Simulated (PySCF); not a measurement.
¹⁵N chemical shifts

Theory: geometry: GFN2-xTB, shieldings: GIAO PBE0/pcSseg-1, in PySCF 2.14.0 with density-fitted response routines (non-relativistic, isolated molecule, a single conformation, fast rotation and ring inversion assumed for equivalent nuclei).

Shieldings were converted by a linear fit to measured shifts: ¹⁵N (scatter 6.3 ppm rms vs CH3NO2, solution or neat liquid). A few per cent of atoms miss by over 2 rms, more outside the fitted compound classes.

(1) Give the ¹⁵N shifts of `FCC1=C(F)CNC1`, `Cc1cccc2c(C#N)nnn12`.

(2) Match the shifts -64.4, -114.2, -325.5, -349.5 ppm to `C=CCN([SiH3])C1=CC1`, `COc1nc(C)ccp1`, `C#C[C@](C)(C=C)N[SiH3]`, `C[P@@H](=O)c1ccccn1`.

Results:

(1) 
| compound | environment | δ (ppm) |
| --- | --- | --- |
| FCC1=C(F)CNC1 | amine nitrogen | -359.7 |
| [CH3:1][c:2]1[cH:3][cH:4][cH:5][c:6]2[c:7]([C:8]#[N:9])[n:10][n:11][n:12]12 | N10: pyridine-type nitrogen of an azole | -19.8 |
| [CH3:1][c:2]1[cH:3][cH:4][cH:5][c:6]2[c:7]([C:8]#[N:9])[n:10][n:11][n:12]12 | N11: pyridine-type nitrogen of an azole | -55.3 |
| [CH3:1][c:2]1[cH:3][cH:4][cH:5][c:6]2[c:7]([C:8]#[N:9])[n:10][n:11][n:12]12 | N9: nitrile nitrogen | -90.7 |
| [CH3:1][c:2]1[cH:3][cH:4][cH:5][c:6]2[c:7]([C:8]#[N:9])[n:10][n:11][n:12]12 | N12: pyrrole-type ring nitrogen | -131.8 |

(2) -64.4: C[P@@H](=O)c1ccccn1 (pyridine-type ring nitrogen); -114.2: COc1nc(C)ccp1 (pyridine-type ring nitrogen); -325.5: C=CCN([SiH3])C1=CC1 (enamine nitrogen); -349.5: C#C[C@](C)(C=C)N[SiH3] (nitrogen bonded to C, Si, H).

Cost: 6 timed runs behind this (PBE0/pcSseg-1 NMR shielding; inputs of 15 to 19 atoms) needed 21 to 90 s of wall time each (median 38 s), on one thread of Arm Neoverse N1 or Arm Neoverse V1 (where recorded). Some hosts were shared with other jobs, which can slow a run.
